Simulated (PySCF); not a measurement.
**How methods differ on the ionisation energy of No⁷⁷⁺**

No⁷⁷⁺ [Ar] 3d7 (4F) → No⁷⁸⁺ [Ar] 3d6 (5D), as a difference of total energies. All numbers are calculated (PySCF 2.14, scalar relativity by spin-free X2C-1e, in an even-tempered Gaussian basis (16 s from 27 bohr⁻², ratio 2.5; 13 p from 35 bohr⁻², ratio 2.5; 7 d from 35 bohr⁻², ratio 2.5; 4 f from 130 bohr⁻², ratio 2.7; 3 g from 200 bohr⁻², ratio 2.7)). Correlated levels: outer shells: [Ne] frozen; virtual orbitals above 40 to 60 times the deepest correlated orbital energy dropped. The calculations carry no spin-orbit coupling.

```json
{"method": "UHF", "ionisation energy (eV)": "10390.0"}
{"method": "LDA", "ionisation energy (eV)": "10386.9"}
{"method": "PBE", "ionisation energy (eV)": "10389.3"}
{"method": "PBE0", "ionisation energy (eV)": "10390.1"}
{"method": "r2SCAN", "ionisation energy (eV)": "10392.6"}
{"method": "B97-3", "ionisation energy (eV)": "10390.0"}
{"method": "revPBE", "ionisation energy (eV)": "10389.3"}
{"method": "MP2 (outer shells)", "ionisation energy (eV)": "10391.3"}
{"method": "SCS-MP2 (outer shells)", "ionisation energy (eV)": "10391.5"}
```

Spin-orbit coupling is strong in these open shells (close to jj coupling). The scalar numbers leave it out and a first-order estimate fails, so it can dominate the gap to the real levels.

Breit and QED terms and the two-electron picture change are absent.

For comparison: 10270 ± 120 eV (theoretical estimate listed by NIST; NIST Atomic Spectra Database, ionization energies).
